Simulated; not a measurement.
Consider the ligand exchange at a Ti–C bond: `C#[C][Ti]([OH])([F])[F]` + `O=C/C=C\O` → `[OH][Ti-]1([F])([F])[O]C=CC=[O+]1` + acetylene.

Computed with an electronic-structure code on PBE0-D4/def2-TZVP structures; ΔE is electronic, products minus reactants. CBS: MP2 limit from def2 TZ/QZ plus the TZ coupled-cluster correction, frozen cores. This one scheme is used for every species. DFT in def2-TZVPP. B3LYP here is the variant with VWN-RPA as its local correlation; programs differ in this. For Ti outer-core shells are correlated without core-valence functions, which leaves a few kJ/mol of doubt a bond. Scalar relativity is left out up to krypton. One conformer a species, not always the lowest.

```json
{"level": "LDA (SPW92)", "ΔE (kJ/mol)": "-130.4", "difference from CCSD(T)/CBS": "13.0"}
{"level": "BLYP-D4", "ΔE (kJ/mol)": "-132.8", "difference from CCSD(T)/CBS": "10.6"}
{"level": "r2SCAN-D4", "ΔE (kJ/mol)": "-139.3", "difference from CCSD(T)/CBS": "4.1"}
{"level": "PBE0-D4", "ΔE (kJ/mol)": "-129.9", "difference from CCSD(T)/CBS": "13.5"}
{"level": "B3LYP-D4", "ΔE (kJ/mol)": "-138.7", "difference from CCSD(T)/CBS": "4.7"}
{"level": "ωB97X-V", "ΔE (kJ/mol)": "-138.5", "difference from CCSD(T)/CBS": "4.9"}
{"level": "BLYP", "ΔE (kJ/mol)": "-118.9", "difference from CCSD(T)/CBS": "24.5"}
{"level": "r2SCAN", "ΔE (kJ/mol)": "-137.2", "difference from CCSD(T)/CBS": "6.2"}
{"level": "PBE0", "ΔE (kJ/mol)": "-123.7", "difference from CCSD(T)/CBS": "19.7"}
{"level": "BHLYP", "ΔE (kJ/mol)": "-143.2", "difference from CCSD(T)/CBS": "0.2"}
{"level": "CAM-B3LYP", "ΔE (kJ/mol)": "-137.5", "difference from CCSD(T)/CBS": "5.9"}
{"level": "RPA@PBE/def2-TZVPP", "ΔE (kJ/mol)": "-133.6", "difference from CCSD(T)/CBS": "9.8"}
{"level": "MP2/def2-SVP", "ΔE (kJ/mol)": "-134.2", "difference from CCSD(T)/CBS": "9.2"}
{"level": "CCSD/def2-TZVPP", "ΔE (kJ/mol)": "-140.6", "difference from CCSD(T)/CBS": "2.8"}
{"level": "SCS-MP2/def2-QZVPP", "ΔE (kJ/mol)": "-132.9", "difference from CCSD(T)/CBS": "10.5"}
{"level": "HF/CBS(def2)", "ΔE (kJ/mol)": "-157.4", "difference from CCSD(T)/CBS": "-14.0"}
{"level": "CCSD(T)/CBS", "ΔE (kJ/mol)": "-143.4", "difference from CCSD(T)/CBS": "0"}
```

Q: What do rigid-rotor, harmonic-oscillator terms from PBE0-D4/def2-TZVP frequencies (298.15 K, 1 bar) make of the CCSD(T)/CBS value? (Best estimate.)

A: The calculation gave: ΔZPE = -1.1 kJ/mol, ΔH = -144.2 kJ/mol, ΔS = -45 J/(mol·K), ΔG = -130.8 kJ/mol.

Largest T1 diagnostic among the species: 0.023, so the coupled-cluster value is less sure than usual.

Leaving LDA and LC-ωPBE aside and taking each functional with its dispersion term where it has one, the values, not all of them listed here, spread over 30.6 kJ/mol, from BHLYP-D4 to PBE-D4. LDA lies −15.7 kJ/mol from PBE without D4. From BLYP to BHLYP (50 % exact exchange), in def2-TZVPP and without D4, ΔE moves by −24.3 kJ/mol.

CCSD(T)/CBS has its own doubt, a few kJ/mol and more with outer-core shells, so smaller differences from it don't rank the levels.

Wall-clock times of runs on species here (4 to 13 atoms): BLYP-D4/def2-TZVPP single point (4 runs), 0.35 to 4.6 s each on 2 to 4 threads, plus one NVIDIA H100 GPU for one of the runs; BHLYP-D4/def2-TZVPP single point (4 runs), 0.4 to 6.5 s each on 2 to 4 threads, plus one NVIDIA H100 GPU for one of the runs; r2SCAN-D4/def2-TZVPP single point (4 runs), 0.65 to 5.5 s each on 2 to 4 threads, plus one NVIDIA H100 GPU for one of the runs; LC-wPBE/def2-TZVPP single point, 7.5 s on one NVIDIA H100 GPU, with 4 threads; MP2/def2-QZVPP single point (3 runs), 6.5 to 19 s each on 2 to 4 threads, plus one NVIDIA H100 GPU for one of the runs; PBE0-D4/def2-TZVP vibrational analysis (4 runs), 6 s to 2.2 min each on 2 to 4 threads, plus one NVIDIA H100 GPU for one of the runs. They ran on AMD EPYC 7R13 or Arm Neoverse V2 (where recorded). Some hosts and some GPUs were shared, so the times are rough. The program was a development build.
